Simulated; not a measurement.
Compare A (`C1[CH2][GeH2][CH2]1`) with its isomer B (`C/C=[CH]/[GeH3]`).

Gas-phase electronic energies from the program, PBE0-D4/def2-TZVP geometries. CBS: MP2 limit from def2 TZ/QZ plus the TZ coupled-cluster correction, frozen cores. Functionals use def2-TZVPP. For Ge outer-core shells are correlated without core-valence functions, which leaves a few kJ/mol of doubt a bond. Scalar relativity is left out up to krypton.

A:

```xyz
12

C     0.635    0.896   -0.059
C    -0.140    0.198   -1.202
Ge   -1.015   -0.920    0.175
C     0.573   -0.157    1.072
H     0.092    1.793    0.251
H     1.647    1.213   -0.327
H    -0.728    0.845   -1.851
H     0.515   -0.419   -1.822
H    -2.363   -0.373    0.683
H    -1.128   -2.444   -0.028
H     0.506    0.230    2.088
H     1.406   -0.862    1.019
```

B:

Z-matrix (Å, degrees):
```
C
C 1 1.490
H 1 1.095 2 110.8
H 1 1.095 2 110.8 3 -118.0
H 1 1.091 2 111.6 3 121.0
C 2 1.330 1 125.4 3 -121.0
H 2 1.090 1 115.5 3 59.0
Ge 6 1.933 2 123.1 1 180.0
H 6 1.089 2 118.5 1 0.0
H 8 1.540 6 111.0 2 120.1
H 8 1.540 6 111.0 2 -120.2
H 8 1.539 6 108.7 2 -0.1
```

(1) Which isomer does CCSD(T)/CBS put lower? Give the gap. (Best estimate.)

(2) Give E(B) − E(A) in kcal/mol with PBE-D4, MP2/def2-TZVPP, CCSD/def2-TZVPP, HF/def2-TZVPP, B2PLYP, r2SCAN-D4, PBE0-D4. (An estimate is asked.)

Largest T1 diagnostic: 0.011.

## Answers

(1) The program gave: A, by 2.2 kcal/mol.

(2) The calculation gave: PBE-D4 2.7, MP2/def2-TZVPP 4.2, CCSD/def2-TZVPP 1.4, HF/def2-TZVPP -5.5, B2PLYP -0.5, r2SCAN-D4 1.5, PBE0-D4 4.1. The order is the other way round with HF/def2-TZVPP, B2PLYP.

From PBE to PBE0 (25 % exact exchange), in def2-TZVPP and without D4, E(B) − E(A) moves by +1.5 kcal/mol. In def2-TZVPP, CCSD(T) changes the Hartree–Fock value by +7.2 kcal/mol (the triples alone add +0.2 kcal/mol) and MP2 changes it by +9.7 kcal/mol.

Wall times of runs on species here (12 atoms): PBE-D4/def2-TZVPP single point (2 runs), 2.8 to 3.1 s each; PBE0-D4/def2-TZVPP single point (2 runs), 3.6 to 4.1 s each; r2SCAN-D4/def2-TZVPP single point (2 runs), 5.5 to 6.5 s each; PBE0-D4/def2-TZVP relaxation (2 runs), 27 to 29 s each; PBE0-D4/def2-TZVP vibrational analysis, 2.7 min; CCSD(T)/def2-TZVPP single point (2 runs), 3.6 min each. They ran on 4 threads of Arm Neoverse V1. The hosts were shared, so the times are rough. The program was a development build.
